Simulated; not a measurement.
Ionisation ladder of ruthenium, from Ru36+ to Ru40+. Each ion is in the ground configuration listed by NIST, and IE = E(next ion) - E(this ion). Calculated with a radial shooting solver on a logarithmic mesh with Libxc functionals: scalar-relativistic Kohn-Sham, r2SCAN, spin-polarised, spherical densities, finite nucleus; open shells are filled with parallel spins first (spin-orbit coupling, left out, can overturn this in heavy ions); meta-GGA in the generalised Kohn-Sham scheme; Fermi nuclear charge, rms radius 4.4809 fm.

Ru36+: configuration [He] 2s2 2p4; E (hartree) -3222.87343; IE, Delta-SCF (eV) 5150.2; <r> HOMO (bohr) 0.122; IE, NIST (eV) 5136; kind semi-emp.; error (eV) +14.2
Ru37+: configuration [He] 2s2 2p3; E (hartree) -3033.60868; IE, Delta-SCF (eV) 5405.3; <r> HOMO (bohr) 0.120; IE, NIST (eV) 5330; kind semi-emp.; error (eV) +75.3
Ru38+: configuration [He] 2s2 2p2; E (hartree) -2834.96724; IE, Delta-SCF (eV) 5586.9; <r> HOMO (bohr) 0.119; IE, NIST (eV) 5647; kind semi-emp.; error (eV) -60.1
Ru39+: configuration [He] 2s2 2p1; E (hartree) -2629.65408; IE, Delta-SCF (eV) 5763.6; <r> HOMO (bohr) 0.118; IE, NIST (eV) 5861; kind semi-emp.; error (eV) -97.4
Ru40+: configuration [He] 2s2; E (hartree) -2417.84604; IE, Delta-SCF (eV) 6135.4; <r> HOMO (bohr) 0.136; IE, NIST (eV) 6137; kind semi-emp.; error (eV) -1.6

Reference values: NIST Atomic Spectra Database (exp. = measured, semi-emp. = semi-empirical, theory = theoretical value adopted there). The ionisation energy per charge of the ion left behind rises most, in proportion, at Ru40+ ([He] 2s2), from 144.09 to 149.64 eV. Against the entries that are not theoretical the mean signed error is -0.2 % and the largest -1.7 %. Open shells are spherical and high-spin; term and fine-structure splittings are not resolved.

Cost: 6 timed runs behind this took 0.04 to 3.1 s of wall time each (median 0.05 s), on one thread (processor not recorded).
